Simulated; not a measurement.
def2 core potentials replace the inner electrons of Sn.

**Ge10Sn4H20 nanodot, form with Sn on one chosen set of sites (charge 0, multiplicity 1)**

All values below come from PBE-D3(BJ)/def2-SVP run with an electronic-structure code.

- HOMO: -6.02 eV
- dipole moment: 0.10 D
- LUMO: -1.85 eV
- HOMO–LUMO gap: 4.17 eV
- vertical ionisation energy (Delta-SCF): 7.56 eV
- total energy: -21633.7910 Ha

```xyz
34

Sn    -2.2378     0.7564     0.7655
Ge    -0.7046    -0.7046     2.3387
Ge    -0.6508     2.2277    -0.7455
Sn     0.7564    -2.2378     0.7655
Ge     0.7846     0.7846    -2.1220
Ge     2.2277    -0.6509    -0.7455
Ge    -3.6896    -0.8477    -0.7440
Ge    -2.2474    -2.2474    -2.1482
Ge    -0.8478    -3.6896    -0.7440
Sn    -0.7254    -0.7254    -3.6713
Ge     0.7191     0.7190     3.7390
Ge     0.7156     3.7112     0.6502
Sn     2.2409     2.2408     2.2168
Ge     3.7112     0.7156     0.6502
H     -3.2624     1.7985     1.7112
H     -1.6052    -1.6051     3.2453
H     -1.5286     3.0811    -1.7177
H      1.7985    -3.2624     1.7112
H      1.6984     1.6983    -3.0045
H      3.0811    -1.5287    -1.7177
H     -4.6309    -0.0040    -1.6546
H     -4.5877    -1.7490     0.1561
H     -3.1498    -3.1497    -3.0509
H     -0.0040    -4.6309    -1.6546
H     -1.7491    -4.5877     0.1561
H      0.2637    -1.7213    -4.6926
H     -1.7214     0.2637    -4.6926
H     -0.1692     1.6080     4.6604
H      1.6081    -0.1693     4.6604
H     -0.2093     4.6415     1.4904
H      1.6032     4.6184    -0.2533
H      3.2526     3.2526     3.2049
H      4.6415    -0.2093     1.4904
H      4.6184     1.6032    -0.2534
```
